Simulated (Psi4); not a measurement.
Here is a job for Psi4.
```
memory 2 GB

molecule {
-1 2
C    -0.99014642    0.71710802   -0.17986626
C     0.33325385    1.14420027   -0.13835265
C     1.22935694   -0.03000820    0.09982160
C     0.25072853   -1.15845509    0.18577098
C    -1.03977176   -0.66755839    0.01504051
H    -1.85023973    1.36126805   -0.33915678
H     0.69733873    2.15759310   -0.25553311
H     1.85993624    0.07802093    1.02783976
H     1.99532939   -0.17212670   -0.71479905
H     0.54160206   -2.18783524    0.35613290
H    -1.94449352   -1.26863986    0.03103119
}

set {
  basis cc-pvdz
  reference uhf
}

energy('mp2')
print_variables()
```

Task: What does this run give for the nuclear repulsion energy, number of basis functions, SCF-reference <S^2>, total energy?

Result: 
nuclear repulsion energy: 156.1853 Eh
number of basis functions: 100
SCF-reference <S^2>: 0.860
total energy: -193.4060 Eh

A gas-phase anion may not be bound at this level; its values then depend on the basis.

These values belong to the state on which the SCF converged, which isn't shown to be the lowest.
